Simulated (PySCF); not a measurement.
# Lu(Cp)(NC)2 at several levels of theory

Computed with PySCF 2.14.0 (density fitting, no spin-orbit coupling) at the geometry relaxed with PBE0:

```xyz
15
Lu(Cp)(NC)2 (singlet)
Lu    0.0000    0.0074   -0.2947
C     0.0000    1.2053    1.9318
C    -1.1497    0.3721    1.9430
C    -0.7110   -0.9733    1.9327
C     0.7110   -0.9733    1.9327
C     1.1497    0.3721    1.9430
H     0.0000    2.2966    1.9618
H    -2.1876    0.7061    1.9465
H    -1.3552   -1.8540    1.9480
H     1.3552   -1.8540    1.9480
H     2.1876    0.7061    1.9465
N     1.8255   -0.0014   -1.4200
C     2.8370   -0.0041   -2.0361
N    -1.8255   -0.0014   -1.4200
C    -2.8370   -0.0041   -2.0361
```

```tsv
level	basis	state	HOMO (eV)	gap (eV)	charge on Lu1 (e)	population of f-type functions on Lu1 (core shells left out)	dipole about the centre of mass (D)	largest force component (eV/Å)
PBE0	Lu def2-SVP with ECP28, C def2-SVP, H def2-SVP, N def2-SVP	singlet	-7.97	5.49	1.03	14.05	5.43	0.01
TPSS	the same	singlet	-6.71	3.57	0.93	14.04	5.51	0.92
PBE0	Lu def2-TZVP with ECP28, C def2-TZVP, H def2-TZVP, N def2-TZVP	singlet	-7.94	5.44	1.39	14.02	5.59	0.92
```

Charges are Mulliken's, which hang on the basis. The relaxation used the grid (50, 194), these runs (75, 302) or, all-electron (x2c bases, spin-free X2C Hamiltonian), (99, 590).

What does BP86 with Lu def2-SVP with ECP28, C def2-SVP, H def2-SVP, N def2-SVP give here?

state singlet, HOMO (eV) -6.67, gap (eV) 3.26, charge on Lu1 (e) 0.83, population of f-type functions on Lu1 (core shells left out) 14.04, dipole about the centre of mass (D) 5.49, largest force component (eV/Å) 1.20. Time: 28 s on 4 threads of Arm Neoverse V1, with other jobs on the host, from an already converged density.

In the first row's basis the gap widens with exact exchange: 3.3 to 3.6 eV for BP86, TPSS (none); 5.5 eV for PBE0 (a fixed share).

No frequency check is given that shows the relaxed geometry to be a minimum.
